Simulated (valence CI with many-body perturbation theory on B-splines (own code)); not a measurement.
## Ts66+: fill in the table

Level of theory: relativistic CI+MBPT: five valence electrons over a frozen Dirac-Fock core [Kr] 4d10, radial functions for each j: 7 s, 7 p, 7 d, 7 f, 4 g, 2 h, with the one-electron correlation potential Σ1, the two-electron term Σ2, the three-electron term Σ3, Breit, model QED; selected CI, second order for the rest, scaled by the run's own slope (own B-spline code, finite nucleus).

No measured spectrum was set against this ion. As an estimate, large intervals hold to a few tenths of a per cent, small ones and those within an open d or f shell to about a per cent. Among the levels kept, up to 980 cm⁻¹ of a level comes from second order outside the variational space, and about a tenth of that is noise between levels of different J, which matters for small intervals. Only levels of the ground parity were solved; by the run's estimate the other parity begins above the list, which can be wrong where configurations are misplaced. The start configuration was taken from a lighter ion of the sequence.

| Level | E (cm⁻¹) |
| --- | --- |
| (4f5/2^5) J=5/2 | 0 |
| (4f5/2^4 4f7/2) J=7/2 [a] | ? |
| (4f5/2^4 4f7/2) J=5/2 [a] | 411850 |
| (4f5/2^4 4f7/2) J=3/2 [a] | 421220 |
| (4f5/2^4 4f7/2) J=1/2 | ? |
| (4f5/2^4 4f7/2) J=15/2 | 445380 |
| (4f5/2^4 4f7/2) J=9/2 [a] | 463820 |
| (4f5/2^4 4f7/2) J=11/2 [a] | 476890 |
| (4f5/2^4 4f7/2) J=13/2 | 484120 |
| (4f5/2^4 4f7/2) J=7/2 [b] | 511980 |
| (4f5/2^4 4f7/2) J=9/2 [b] | ? |
| (4f5/2^4 4f7/2) J=5/2 [b] | 557600 |
| (4f5/2^4 4f7/2) J=11/2 [b] | 574980 |
| (4f5/2^4 4f7/2) J=3/2 [b] | 581100 |
| (4f5/2^4 4f7/2) J=7/2 [c] | ? |
| (4f5/2^3 4f7/2^2) J=9/2 [a] | ? |
| (4f5/2^3 4f7/2^2) J=5/2 [a] | 843240 |
| (4f5/2^3 4f7/2^2) J=7/2 [a] | 849660 |
| (4f5/2^3 4f7/2^2) J=15/2 [a] | 849890 |
| (4f5/2^3 4f7/2^2) J=3/2 [a] | ? |

Levels are named by their leading jj configuration (3d3/2^4 stands for four electrons in 3d with j = 3/2), which in mixed levels can hold well under half, so a name can repeat and another be missing. Letters in brackets count levels of one name in rising energy.

(1) The levels stand in rising order. What does the calculation give for the missing energies?

Answers

(1) (4f5/2^4 4f7/2) J=7/2 [a] 396820; (4f5/2^4 4f7/2) J=1/2 445150; (4f5/2^4 4f7/2) J=9/2 [b] 539720; (4f5/2^4 4f7/2) J=7/2 [c] 705450; (4f5/2^3 4f7/2^2) J=9/2 [a] 825910; (4f5/2^3 4f7/2^2) J=3/2 [a] 858740.

Cost: the run behind this needed 4.1 min (wall time) on one thread of Intel Xeon at 2.3 GHz. The host was shared with other jobs, which can slow a run.
